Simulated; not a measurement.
`C[SiH2][SbH][SH]` + `[F][Al]([F])[F]` → `[F][SbH][SH]` + `C[SiH2][Al]([F])[F]`  (redistribution)

Computed with an electronic-structure code on PBE0-D4/def2-TZVP structures; ΔE is electronic, products minus reactants. CCSD(T)/CBS is the MP2 limit (def2-TZVPP, def2-QZVPP) plus CCSD(T) − MP2 in def2-TZVPP, frozen cores. This one scheme is used for every species. DFT in def2-TZVPP. B3LYP here is the variant with VWN-RPA as its local correlation; programs differ in this. def2 core potentials past Kr. For Sb outer-core shells are correlated without core-valence functions, which leaves a few kJ/mol of doubt a bond. One conformer a species, not always the lowest.

```json
{"level": "B2PLYP", "ΔE (kJ/mol)": "147.7"}
{"level": "B3LYP", "ΔE (kJ/mol)": "132.3"}
{"level": "CCSD(T)/def2-TZVPP", "ΔE (kJ/mol)": "160.9"}
{"level": "HF/def2-QZVPP", "ΔE (kJ/mol)": "151.4"}
```

Question: What does CCSD(T)/CBS give? (An estimate is asked.)

Answer: The calculation gave: +157.8 kJ/mol. The listed levels differ from it by -10.1, -25.5, 3.1, -6.4 kJ/mol.

Largest T1 diagnostic among the species: 0.014.

In def2-TZVPP, CCSD(T) changes the Hartree–Fock value by +6.8 kJ/mol (the triples alone add −0.8 kJ/mol) and MP2 changes it by +23.0 kJ/mol. The D4 term adds +10.1 kJ/mol with B3LYP and +5.6 kJ/mol with PBE0; it sums over pairs of atoms, weighted by their polarisabilities, and B3LYP, whose exchange is more repulsive, gets the larger term. From PBE to PBE0 (25 % exact exchange), in def2-TZVPP and without D4, ΔE moves by +15.6 kJ/mol.

CCSD(T)/CBS has its own doubt, a few kJ/mol and more with outer-core shells, so smaller differences from it don't rank the levels.

Wall times of runs on species here (4 to 11 atoms): PBE0-D4/def2-TZVPP single point (4 runs), 0.35 to 2.8 s each on 2 to 4 threads; CCSD(T)/def2-QZVPP single point, 22 s on 4 threads; PBE0-D4/def2-TZVP relaxation (4 runs), 1.9 to 38 s each on 2 to 4 threads; PBE0-D4/def2-TZVP vibrational analysis (2 runs), 52 s to 1.7 min each on 2 to 4 threads. They ran on various AMD EPYC, Arm Neoverse and Intel Xeon processors. The hosts were shared, and the program was a development build.
